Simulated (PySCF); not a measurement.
`F[P+]([Ga-]([CH3])([CH3])[CH3])(F)F`, C3H9F3GaP

Cartesian coordinates in Å; atom numbers follow the order of the lines, from 1:
```xyz
17

C     0.5394   -0.9108   -1.7304
Ga   -0.3438   -0.5483    0.0870
C    -1.7856    0.8952    0.3213
C    -0.0210   -1.8487    1.6266
P     0.8829    1.8546   -0.6408
F     2.3683    2.0551   -1.1772
F     1.4101    1.0396    0.6505
F     0.8724    3.2235    0.1724
H     0.4743   -1.9706   -1.9934
H     0.0883   -0.3483   -2.5529
H     1.6081   -0.6675   -1.7073
H    -2.6453    0.5045    0.8730
H    -2.1634    1.2775   -0.6317
H    -1.4159    1.7509    0.8974
H     0.8217   -2.5166    1.4234
H    -0.8976   -2.4736    1.8220
H     0.1999   -1.3048    2.5503
```

Theory: PySCF, GIAO B3LYP/pcSseg-1 magnetisability, rotational g tensor and spin-rotation constants, non-relativistic, gas phase. Geometry: GFN2-xTB.

The calculation is non-relativistic, which matters for the atoms heavier than Zn.

Give the nuclear spin-rotation constants along the inertial axes (H = +C I·J) beside the isotropic shieldings.

Rotational constants 1.9521, 0.7695, 0.7056 GHz. A star marks the isotopologue with that one atom substituted, in its own axes.
| atom | isotope | Caa (kHz) | Cbb (kHz) | Ccc (kHz) | mean (kHz) | σ (ppm) |
| --- | --- | --- | --- | --- | --- | --- |
| Ga2 | 69Ga | 4.172 | 1.789 | 1.501 | 2.487 | 1138.6 |
| P5 | 31P | 3.886 | 1.659 | 1.166 | 2.237 | 174.4 |
| F6 | 19F | 2.294 | 1.265 | 1.176 | 1.578 | 210.4 |
| F7 | 19F | 3.933 | 1.055 | 0.689 | 1.892 | 217.2 |
| F8 | 19F | 2.296 | 1.263 | 1.171 | 1.577 | 210.9 |
| H9 | 1H | -0.060 | -0.046 | -0.085 | -0.064 | 31.1 |
| H10 | 1H | -0.185 | -0.087 | -0.006 | -0.093 | 31.4 |
| H11 | 1H | -0.128 | -0.050 | -0.059 | -0.079 | 31.2 |
| H12 | 1H | -0.066 | -0.043 | -0.085 | -0.065 | 31.1 |
| H13 | 1H | -0.201 | -0.087 | 0.000 | -0.096 | 31.4 |
| H14 | 1H | -0.108 | -0.052 | -0.066 | -0.075 | 31.3 |
| H15 | 1H | -0.209 | -0.009 | -0.063 | -0.094 | 31.3 |
| H16 | 1H | -0.012 | -0.084 | -0.071 | -0.056 | 31.6 |
| H17 | 1H | -0.188 | -0.055 | -0.030 | -0.091 | 31.3 |
| C1 | 13C* | 0.276 | 0.107 | 0.095 | 0.159 | 171.4 |

For the geometry as given, no vibrational averaging.

How do the rotational constants and the g tensor change when H9, H10, H11, H12, H13, H14, H15, H16, H17 are replaced by deuterium?

Constants 1.6324, 0.7136, 0.6498 GHz; g -0.0146, -0.0083, -0.0065, against -0.0173, -0.0089, -0.0071 before.

Run time: the PySCF run behind this (17 atoms in its input) took 67 s on one thread of Arm Neoverse V1, with a peak memory of 0.96 GiB. The host was shared with other jobs, which can slow a run.
